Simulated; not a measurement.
The multiplicity was assumed; other spin states weren't computed.

B3LYP has the VWN-RPA correlation part, as in Gaussian. 

Cartesian coordinates (Å):
```xyz
8

B      0.0000     0.0000     0.0009
B      1.8037     0.0005    -0.0005
B      1.1242     1.4105    -0.0017
B     -0.4019     1.7584    -0.0017
B     -1.6253     0.7822    -0.0007
B     -1.6249    -0.7830     0.0009
B     -0.4009    -1.7586     0.0016
B      1.1250    -1.4099     0.0010
```
Charge 0, spin multiplicity 3.

Q: What dipole moment, total energy and highest occupied spin orbital does B3LYP-D3(BJ)/def2-SVPD // PBE0-D3(BJ)/def2-SVP give?

A: 
| Quantity | Value |
|---|---|
| dipole moment | 0.00 D |
| total energy | -198.4316 Ha |
| highest occupied spin orbital | -6.72 eV |
